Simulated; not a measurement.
Calculated with an electronic-structure code (gas phase, PBE0-D4/def2-TZVP geometries, no zero-point term in ΔE). CCSD(T)/CBS is the MP2 limit (def2-TZVPP, def2-QZVPP) plus CCSD(T) − MP2 in def2-TZVPP, frozen cores. DFT in def2-TZVPP. One conformer a species, not always the lowest.

Reaction (ligand exchange at the Al–C bond): `N[CH]([AlH2])[SiH3]` + `CCNC` → `CC[N](C)[AlH2]` + `NC[SiH3]`

| level | ΔE (kJ/mol) |
| --- | --- |
| PBE0 | -89.3 |
| CCSD(T)/def2-TZVPP | -98.6 |

What does CCSD(T)/CBS give? (Estimate.)

Computed: -96.3 kJ/mol. The listed levels differ from it by 7.0, -2.3 kJ/mol.

Largest T1 diagnostic among the species: 0.012.

In def2-TZVPP, CCSD(T) changes the Hartree–Fock value by −4.2 kJ/mol (the triples alone add −0.7 kJ/mol) and MP2 changes it by −6.1 kJ/mol.

CCSD(T)/CBS has its own doubt, a few kJ/mol and more with outer-core shells, so smaller differences from it don't rank the levels.

Wall times of runs on species here: PBE0-D4/def2-TZVP vibrational analysis (3 runs), 81 s to 3 min each. They ran on 2 to 4 threads of Arm Neoverse V2 (where recorded). Some shared hosts; development build.
